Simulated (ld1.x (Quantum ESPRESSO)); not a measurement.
PBE PAW dataset for americium, non-relativistic all-electron reference.

```
Element                 : Am (Z = 95)
Generator               : ld1.x (Quantum ESPRESSO) 7.5
Type                    : PAW
Functional              : PBE
Relativity              : non-relativistic
Frozen core             : [Xe] 4f14 5d10
Valence charge          : 17
Reference configuration : 5f7 6s2 6p6 6d0 7s2 7p0
Partial waves           : 6s (bound): rcut 2.10, rcutus 2.35 bohr; 7s (bound): rcut 2.10, rcutus 2.35 bohr; 6p (bound): rcut 2.90, rcutus 3.55 bohr; 7p (bound, empty): rcut 2.90, rcutus 3.55 bohr; 6d (bound, empty): rcut 2.90, rcutus 3.75 bohr; 6d channel at 0.2 Ry: rcut 2.90, rcutus 3.75 bohr; 5f (bound): rcut 1.25, rcutus 1.40 bohr; 5f channel at 0.1 Ry: rcut 1.25, rcutus 1.40 bohr
Local potential         : all-electron potential smoothed inside 2.75 bohr (lloc = -1)
Core correction         : Bessel-smoothed model core inside 0.90 bohr
Augmentation charge     : BESSEL, radius 1.05 bohr
```

All-electron outer shells of the reference configuration (PBE, non-relativistic, ld1.x):

```tsv
shell	level (eV)	outermost node (bohr)	outermost maximum (bohr)
5p	-209.82	0.41	0.70
5d	-115.89	0.41	0.75
6s	-35.81	0.84	1.47
6p	-21.40	0.88	1.62
5f	-9.27	0.40	0.91
7s	-3.24	1.96	4.14
6d	-2.63	1.00	2.27
7p	-1.35	2.27	5.25
```

Does the generator finish with these settings?

Yes, a potential is produced and its reference levels are reproduced.

Is the overlap operator S = 1 + Σ q|β⟩⟨β| positive definite (Bessel basis up to 400 Ry)?

No: its lowest eigenvalue is -59.508, in the s channel, so the generalised eigenproblem breaks down once the basis is large enough.

Its largest configuration-test error is +2.1 meV (5f7 6s2 6p6 6d0 7s0 7p0). Test run stopped at test 3 of 7 (negative rho).

The ghost test of this file was not conclusive. Its overlap operator is not positive definite in a basis up to 400 Ry (lowest eigenvalue s -59.51, p -0.70), so the file is unfit for use: the generalised eigenproblem breaks down once the basis is large enough, and its test numbers describe a broken file.

Time and hardware: the run behind this needed 2.8 s of wall time on one thread (processor not recorded).
